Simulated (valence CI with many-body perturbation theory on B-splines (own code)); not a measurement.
# Hs CII: E2, E3, M1, M2 decay

Level of theory: relativistic CI+MBPT: five valence electrons over a frozen Dirac-Fock core [He], radial functions for each j: 11 s, 11 p, 10 d, 8 f, 5 g, 2 h, with the one-electron correlation potential Σ1 (screened to all orders), the two-electron term Σ2, the three-electron term Σ3, Breit, model QED; selected single and double excitations, second order for the rest, scaled by the run's own slope (own B-spline code, finite nucleus).

The last digits are not significant, and no measured levels were compared; by estimate large intervals hold to a few tenths of a per cent, small ones and those within an open d or f shell to about a per cent. Among the levels kept, up to 5000 cm⁻¹ of a level comes from second order outside the variational space, and about a tenth of that is noise between levels of different J, which matters for small intervals.

Lines 51 to 97 of 97 in falling wavelength, among levels below 34331 eV, chosen from the decays that carry over 1 % of a level's rate. Wavelengths and rates use the calculated energies. Electric multipoles are in the length gauge with retardation, E1 and E2 with the static RPA response of the core. M1 uses the relativistic operator with retardation. S is in atomic units (e²a₀⁴ for E2 and M2, e²a₀⁶ for E3), for M1 in squared Bohr magnetons. Weak lines are less certain than strong ones. Lines between different terms over intervals too small for the method are left out, as are lines whose strength nearly cancels. The highest levels of a list are the least certain.

Levels are named by their leading jj configuration (3d3/2^4 stands for four electrons in 3d with j = 3/2), which in mixed levels can hold well under half, so a name can repeat and another be missing. Letters in brackets count levels of one name in rising energy.

| λ vac (nm) | Upper | Lower | Type | A (s⁻¹) | S (a.u.) |
| --- | --- | --- | --- | --- | --- |
| 0.05964 | (2s^2 2p1/2 2p3/2 3p3/2) J=5/2 [b] | (2s^2 2p1/2 2p3/2^2) J=1/2 | E2 | 5.66e+12 | 2.29e-06 |
| 0.05956 | (2s^2 2p1/2^2 3p3/2) J=3/2 | (2s^2 2p1/2^2 2p3/2) J=3/2 | E2 | 1.42e+13 | 3.79e-06 |
| 0.05951 | (2s^2 2p1/2 2p3/2 3p3/2) J=5/2 [a] | (2s^2 2p1/2 2p3/2^2) J=5/2 | E2 | 2.25e+12 | 8.99e-07 |
| 0.05949 | (2s^2 2p1/2 2p3/2 3p3/2) J=1/2 [a] | (2s^2 2p1/2 2p3/2^2) J=5/2 | E2 | 3.44e+12 | 4.58e-07 |
| 0.05949 | (2s^2 2p1/2 2p3/2 3p3/2) J=3/2 [a] | (2s^2 2p1/2 2p3/2^2) J=5/2 | E2 | 7.77e+12 | 2.07e-06 |
| 0.05948 | (2s^2 2p1/2 2p3/2 3p3/2) J=7/2 | (2s^2 2p1/2 2p3/2^2) J=5/2 | E2 | 1.02e+13 | 5.43e-06 |
| 0.05947 | (2s^2 2p1/2 2p3/2 3p3/2) J=5/2 [a] | (2s^2 2p1/2 2p3/2^2) J=3/2 | E2 | 9.05e+12 | 3.61e-06 |
| 0.05947 | (2s 2p1/2^2 2p3/2 3p3/2) J=1/2 [a] | (2s 2p1/2^2 2p3/2^2) J=5/2 | E2 | 1.64e+13 | 2.18e-06 |
| 0.05945 | (2s^2 2p1/2 2p3/2 3p3/2) J=1/2 [a] | (2s^2 2p1/2 2p3/2^2) J=3/2 | E2 | 7.99e+12 | 1.06e-06 |
| 0.05945 | (2s^2 2p1/2 2p3/2 3p3/2) J=3/2 [a] | (2s^2 2p1/2 2p3/2^2) J=3/2 | E2 | 3.38e+12 | 8.96e-07 |
| 0.05920 | (2s^2 2p1/2 2p3/2 3p3/2) J=1/2 [b] | (2s^2 2p1/2 2p3/2^2) J=5/2 | E2 | 1.83e+13 | 2.38e-06 |
| 0.05916 | (2s^2 2p1/2 2p3/2 3p3/2) J=1/2 [b] | (2s^2 2p1/2 2p3/2^2) J=3/2 | E2 | 1.03e+13 | 1.33e-06 |
| 0.05771 | (2s 2p1/2^2 2p3/2 3d5/2) J=9/2 | (2s 2p1/2^2 2p3/2^2) J=5/2 | M2 | 1.71e+12 | 9.77e-07 |
| 0.05771 | (2s 2p1/2^2 2p3/2 3d5/2) J=9/2 | (2s 2p1/2^2 2p3/2^2) J=5/2 | E3 | 1.14e+11 | 7.71e-08 |
| 0.05752 | (2s^2 2p1/2 2p3/2 3d5/2) J=9/2 | (2s^2 2p1/2 2p3/2^2) J=5/2 | M2 | 1.71e+12 | 9.63e-07 |
| 0.05752 | (2s^2 2p1/2 2p3/2 3d5/2) J=9/2 | (2s^2 2p1/2 2p3/2^2) J=5/2 | E3 | 1.16e+11 | 7.66e-08 |
| 0.05751 | (2s^2 2p1/2 2p3/2 3d5/2) J=7/2 [a] | (2s^2 2p1/2 2p3/2^2) J=3/2 | M2 | 1.45e+12 | 6.53e-07 |
| 0.04397 | (2s^2 2p1/2^2 4p3/2) J=3/2 | (2s^2 2p1/2^2 2p3/2) J=3/2 | E2 | 5.62e+12 | 3.30e-07 |
| 0.04332 | (2s^2 2p1/2^2 4f7/2) J=7/2 | (2s^2 2p1/2^2 2p3/2) J=3/2 | E2 | 6.26e+13 | 6.82e-06 |
| 0.04143 | (2s^2 2p1/2 2p3/2 3p3/2) J=5/2 [a] | (2s^2 2p1/2^2 2p3/2) J=3/2 | E2 | 2.63e+12 | 1.72e-07 |
| 0.04143 | (2s^2 2p1/2 2p3/2 3p3/2) J=5/2 [a] | (2s^2 2p1/2^2 2p3/2) J=3/2 | M1 | 2.47e+12 | 3.91e-02 |
| 0.04142 | (2s^2 2p1/2 2p3/2 3p3/2) J=1/2 [a] | (2s^2 2p1/2^2 2p3/2) J=3/2 | E2 | 6.15e+12 | 1.34e-07 |
| 0.04142 | (2s^2 2p1/2 2p3/2 3p3/2) J=1/2 [a] | (2s^2 2p1/2^2 2p3/2) J=3/2 | M1 | 1.68e+12 | 8.83e-03 |
| 0.04142 | (2s^2 2p1/2 2p3/2 3p3/2) J=3/2 [a] | (2s^2 2p1/2^2 2p3/2) J=3/2 | E2 | 1.20e+13 | 5.24e-07 |
| 0.04142 | (2s^2 2p1/2 2p3/2 3p3/2) J=7/2 | (2s^2 2p1/2^2 2p3/2) J=3/2 | E2 | 1.42e+13 | 1.23e-06 |
| 0.04135 | (2s^2 2p1/2 2p3/2 3p3/2) J=3/2 [b] | (2s^2 2p1/2^2 2p3/2) J=3/2 | M1 | 2.48e+12 | 2.60e-02 |
| 0.04135 | (2s^2 2p1/2 2p3/2 3p3/2) J=3/2 [b] | (2s^2 2p1/2^2 2p3/2) J=3/2 | E2 | 2.14e+12 | 9.26e-08 |
| 0.04134 | (2s^2 2p1/2 2p3/2 3p3/2) J=5/2 [b] | (2s^2 2p1/2^2 2p3/2) J=3/2 | E2 | 1.18e+13 | 7.63e-07 |
| 0.04128 | (2s^2 2p1/2 2p3/2 3p3/2) J=1/2 [b] | (2s^2 2p1/2^2 2p3/2) J=3/2 | E2 | 7.97e+12 | 1.71e-07 |
| 0.04047 | (2s^2 2p1/2 2p3/2 3d5/2) J=7/2 [a] | (2s^2 2p1/2^2 2p3/2) J=3/2 | M2 | 1.18e+12 | 9.13e-08 |
| 0.04045 | (2s^2 2p1/2 2p3/2 3d5/2) J=9/2 | (2s^2 2p1/2^2 2p3/2) J=3/2 | E3 | 4.93e+11 | 2.78e-08 |
| 0.04045 | (2s 2p1/2^2 2p3/2 3d3/2) J=5/2 [a] | (2s^2 2p1/2^2 2p3/2) J=3/2 | E2 | 6.62e+13 | 3.84e-06 |
| 0.04043 | (2s 2p1/2^2 2p3/2 3d3/2) J=7/2 | (2s^2 2p1/2^2 2p3/2) J=3/2 | E2 | 1.12e+14 | 8.66e-06 |
| 0.04043 | (2s 2p1/2^2 2p3/2 3d3/2) J=3/2 [a] | (2s^2 2p1/2^2 2p3/2) J=3/2 | E2 | 2.36e+13 | 9.09e-07 |
| 0.04024 | (2s 2p1/2^2 2p3/2 3d3/2) J=3/2 [b] | (2s^2 2p1/2^2 2p3/2) J=3/2 | E2 | 8.60e+13 | 3.24e-06 |
| 0.04023 | (2s 2p1/2^2 2p3/2 3d3/2) J=5/2 [b] | (2s^2 2p1/2^2 2p3/2) J=3/2 | E2 | 5.66e+13 | 3.20e-06 |
| 0.04021 | (2s 2p1/2^2 2p3/2 3d3/2) J=1/2 [b] | (2s^2 2p1/2^2 2p3/2) J=3/2 | E2 | 1.13e+14 | 2.12e-06 |
| 0.03970 | (2s 2p1/2^2 2p3/2 3d5/2) J=5/2 [a] | (2s^2 2p1/2^2 2p3/2) J=3/2 | E2 | 9.74e+13 | 5.15e-06 |
| 0.03968 | (2s 2p1/2^2 2p3/2 3d5/2) J=3/2 [a] | (2s^2 2p1/2^2 2p3/2) J=3/2 | E2 | 1.85e+14 | 6.49e-06 |
| 0.03964 | (2s 2p1/2^2 2p3/2 3d5/2) J=1/2 | (2s^2 2p1/2^2 2p3/2) J=3/2 | E2 | 1.90e+14 | 3.31e-06 |
| 0.03953 | (2s 2p1/2^2 2p3/2 3d5/2) J=7/2 [b] | (2s^2 2p1/2^2 2p3/2) J=3/2 | E2 | 1.18e+14 | 8.11e-06 |
| 0.03923 | (2s^2 2p1/2^2 5p3/2) J=3/2 | (2s^2 2p1/2^2 2p3/2) J=3/2 | E2 | 2.09e+12 | 6.95e-08 |
| 0.03903 | (2s^2 2p1/2^2 5f5/2) J=5/2 | (2s^2 2p1/2^2 2p3/2) J=3/2 | E2 | 1.01e+13 | 4.89e-07 |
| 0.03897 | (2s^2 2p1/2^2 5f7/2) J=7/2 | (2s^2 2p1/2^2 2p3/2) J=3/2 | E2 | 3.76e+13 | 2.41e-06 |
| 0.03708 | (2s^2 2p1/2^2 6p3/2) J=3/2 | (2s^2 2p1/2^2 2p3/2) J=3/2 | E2 | 1.37e+12 | 3.44e-08 |
| 0.03697 | (2s^2 2p1/2^2 6f5/2) J=5/2 | (2s^2 2p1/2^2 2p3/2) J=3/2 | E2 | 6.36e+12 | 2.36e-07 |
| 0.03694 | (2s^2 2p1/2^2 6f7/2) J=7/2 | (2s^2 2p1/2^2 2p3/2) J=3/2 | E2 | 2.68e+13 | 1.32e-06 |

Cost: the run behind this took 81 s on one thread of Arm Neoverse V1. The host was shared with other jobs.
